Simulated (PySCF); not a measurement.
Two-photon absorption: methyl 4-chlorobutyrate (COC(=O)CCCCl, C$_{5}$H$_{9}$ClO$_{2}$)

Geometry:
```json
{"atom": "C1", "x (Å)": "-2.715", "y (Å)": "0.217", "z (Å)": "0.320"}
{"atom": "O2", "x (Å)": "-1.547", "y (Å)": "0.137", "z (Å)": "-0.479"}
{"atom": "C3", "x (Å)": "-0.384", "y (Å)": "0.180", "z (Å)": "0.176"}
{"atom": "O4", "x (Å)": "-0.305", "y (Å)": "0.268", "z (Å)": "1.375"}
{"atom": "C5", "x (Å)": "0.781", "y (Å)": "0.104", "z (Å)": "-0.775"}
{"atom": "C6", "x (Å)": "2.131", "y (Å)": "0.133", "z (Å)": "-0.080"}
{"atom": "C7", "x (Å)": "2.466", "y (Å)": "1.457", "z (Å)": "0.575"}
{"atom": "Cl8", "x (Å)": "2.552", "y (Å)": "2.794", "z (Å)": "-0.621"}
{"atom": "H9", "x (Å)": "-3.561", "y (Å)": "0.282", "z (Å)": "-0.375"}
{"atom": "H10", "x (Å)": "-2.685", "y (Å)": "1.103", "z (Å)": "0.971"}
{"atom": "H11", "x (Å)": "-2.817", "y (Å)": "-0.676", "z (Å)": "0.955"}
{"atom": "H12", "x (Å)": "0.659", "y (Å)": "-0.811", "z (Å)": "-1.377"}
{"atom": "H13", "x (Å)": "0.692", "y (Å)": "0.941", "z (Å)": "-1.487"}
{"atom": "H14", "x (Å)": "2.156", "y (Å)": "-0.636", "z (Å)": "0.710"}
{"atom": "H15", "x (Å)": "2.918", "y (Å)": "-0.121", "z (Å)": "-0.807"}
{"atom": "H16", "x (Å)": "1.706", "y (Å)": "1.735", "z (Å)": "1.316"}
{"atom": "H17", "x (Å)": "3.447", "y (Å)": "1.416", "z (Å)": "1.068"}
```

Method: PySCF, TDDFT CAM-B3LYP/aug-cc-pVDZ excited states, vertical, gas phase. Geometry: PBE0-D3(BJ)/def2-SVP.

(1) How strongly do the lowest singlets absorb one photon, and two photons of half the energy?

## Answers

(1) δ for parallel linear polarisation; σ at the peak of a Lorentzian of half width 0.1 eV, single beam; Ω is circular over linear.
| state | E (eV) | f | photon λ (nm) | δ (au) | σ (GM) | Ω | main |
| --- | --- | --- | --- | --- | --- | --- | --- |
| S1 | 5.98 | 0.001 | 414 | 0.14 | 0.00 | 1.45 | HOMO→LUMO+6 0.31, HOMO→LUMO+8 0.12 |
| S2 | 7.33 | 0.006 | 338 | 4.89 | 0.10 | 1.45 | HOMO−1→LUMO+8 0.22, HOMO→LUMO+8 0.14 |
| S3 | 7.34 | 0.009 | 338 | 9.07 | 0.18 | 1.08 | HOMO→LUMO 0.70, HOMO→LUMO+4 0.08 |
| S4 | 7.47 | 0.007 | 332 | 5.58 | 0.11 | 1.05 | HOMO−2→LUMO+8 0.19, HOMO−1→LUMO+8 0.15 |
| S5 | 7.61 | 0.028 | 326 | 16.6 | 0.35 | 1.46 | HOMO−1→LUMO 0.35, HOMO−1→LUMO+3 0.12 |
| S6 | 7.74 | 0.027 | 320 | 23.6 | 0.52 | 0.91 | HOMO−2→LUMO 0.33, HOMO−2→LUMO+3 0.10 |

Cost: the PySCF run behind this (17 atoms in its input) needed 77 s (wall time) on one thread of Arm Neoverse V2. The host was shared with other jobs.
